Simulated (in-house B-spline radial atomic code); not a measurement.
Fm3+ is squeezed into an impenetrable sphere of radius R (the orbitals vanish at R). Level of theory: Dirac-Hartree-Fock, average of configuration, Fermi nucleus of rms radius 5.88517 fm; calculated with an all-electron radial atomic-structure program (B-spline basis).

Energies in eV above the free ion in [Rn] 5f11:

```
R (bohr)  highest level (eV)  [Rn] 5f11  [Xe] 4f14 5d10 5f11 6s2 6p5 6d1  [Xe] 4f14 5d9 5f11 6s2 6p6 6f1
    8.04               -41.8          0                            31.83                           169.4
    5.74               -41.7   0.003613                             31.9                           171.9
    4.75               -41.7    0.07597                            32.32                           175.9
    4.51               -41.6     0.1568                            32.61                           177.6
     3.5               -40.2      3.087                            37.98                           192.7
    3.22               -38.9      6.933                            43.43                           202.7
    2.61               -31.6      40.36                            83.93                           259.1
    2.32               -23.4      94.57                            144.9                           333.5
    1.77                30.4      516.3                            594.4                           839.8
    1.49                 132       1335                             1441                            1760
```

Task: Does [Xe] 4f14 5d10 5f11 6s2 6p5 6d1 fall below [Rn] 5f11 under compression?

Result: No, it stays above over the whole range.

Task: Does [Xe] 4f14 5d9 5f11 6s2 6p6 6f1 fall below [Rn] 5f11 under compression?

Result: No, it stays above over the whole range.

The highest level is first positive in the row R = 1.77 bohr, pushed up by confinement above the zero of the free ion's potential. Each configuration is held fixed and needn't be the lowest in the sphere.

Cost: 31 timed runs behind this took 1 to 2.6 s of wall time each (median 1.4 s), on one thread (processor not recorded).
